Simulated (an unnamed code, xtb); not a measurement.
One start relaxed at several levels (xtb for GFN2-xTB, else the unnamed code in def2-TZVP; the unnamed code runs unrestricted): H11Si5 (intended: SMILES [SiH2][Si]([SiH3])([SiH3])[SiH3]), torsions set: Si3-Si2-Si4-H11 = 120 deg, Si3-Si2-Si5-H14 = 120 deg.

```xyz
16

Si     1.0073     0.5649     2.2240
Si     0.0836     0.0595     0.1738
Si    -2.2666    -0.0714     0.1038
Si     0.9351    -2.0064    -0.5188
Si     0.7617     1.7124    -1.3476
H      0.4646     1.6698     3.0260
H      1.2984    -0.4802     3.2093
H     -2.8645     1.1797     0.5765
H     -2.8290    -0.3299    -1.2248
H     -2.7632    -1.1313     0.9846
H      1.7781    -1.8780    -1.7079
H      1.7556    -2.6497     0.5070
H     -0.1257    -2.9546    -0.8619
H      1.5007     2.8048    -0.7124
H      1.6353     1.1775    -2.3937
H     -0.3715     2.3334    -2.0378
```
Charge 0, spin multiplicity 2.

Saddle points are followed down their imaginary modes. Bonds are judged by distance (1.2 times the sum of covalent radii, 1.32 for bridging hydrogen, 1.5 where pieces are held stiffly; atoms across a flat four-ring of two O, N, S or halogen bridges, and doubly bridged s-block atoms, are not joined).

The multiplicity alone is fixed; the levels may sit in different spatial states.

```
level               first stationary point  lowering from it (kcal/mol)  final structure  point group  Si–Si bonds (Å)  Si–H bonds (Å)  lowest mode (cm⁻¹)  rough cost (core-s, shared machine)
--------  --------------------------------  ---------------------------  ---------------  -----------  ---------------  --------------  ------------------  -----------------------------------
GFN2-xTB  saddle of order 2, 40i, 35i cm⁻¹                          0.3       same bonds           Cs   2.303 to 2.355  1.463 to 1.468                  40                                    -
PBE                                minimum                          0.0       same bonds           Cs   2.330 to 2.357  1.497 to 1.500                  64                                 2000
PBE0                               minimum                          0.0       same bonds           Cs   2.322 to 2.346  1.488 to 1.490                  67                                 4000
```

GFN2-xTB: This xTB method has no spin polarisation; the multiplicity only sets the occupations.
PBE, PBE0: At the end point <S²> = 0.75.
